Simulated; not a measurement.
Values are calculated unless marked as measured or tabulated.
Kinetic energies: the exact non-interacting value of the Kohn-Sham orbitals and orbital-free approximations, in hartree. Species: U59+ [Ar] 3d10 4s2 4p3; Be3+ 1s1; H 1s1. Code: a radial shooting solver on a logarithmic mesh with Libxc functionals. Model: non-relativistic Kohn-Sham, PBE, spin-polarised, spherical densities, point nucleus. Every spin shell is full or empty, so the densities are truly spherical. Functionals are evaluated on that one density, not self-consistently.

[
 {"functional": "exact", "U59+": "22828.6", "Be3+": "7.97452", "H": "0.494812"},
 {"functional": "Thomas-Fermi", "U59+": "21702", "Be3+": "7.3036", "H": "0.45033"},
 {"functional": "von Weizsacker", "U59+": "8810.9", "Be3+": "7.9745", "H": "0.49481"},
 {"functional": "TF + vW/9", "U59+": "22681", "Be3+": "8.1897", "H": "0.50531"},
 {"functional": "TF + vW/5", "U59+": "23464", "Be3+": "8.8985", "H": "0.54929"},
 {"functional": "LC94", "U59+": "22844", "Be3+": "8.1501", "H": "0.50316"},
 {"functional": "APBEK", "U59+": "22852", "Be3+": "8.1380", "H": "0.50255"},
 {"functional": "Perdew 92", "U59+": "22683", "Be3+": "8.1914", "H": "0.50541"},
 {"functional": "Thakkar", "U59+": "22679", "Be3+": "8.1661", "H": "0.50430"},
 {"functional": "LKT", "U59+": "26869", "Be3+": "12.959", "H": "0.80001"},
 {"functional": "PG1", "U59+": "26002", "Be3+": "12.374", "H": "0.76322"},
 {"functional": "DePristo-Kress", "U59+": "22800", "Be3+": "8.1998", "H": "0.50462"},
 {"functional": "Ernzerhof", "U59+": "22743", "Be3+": "8.4996", "H": "0.52321"}
]

Run times: 3 timed runs behind this took 0.06 to 0.14 s of wall time each, on one thread of AMD EPYC 7R43. The hosts were shared with other jobs.
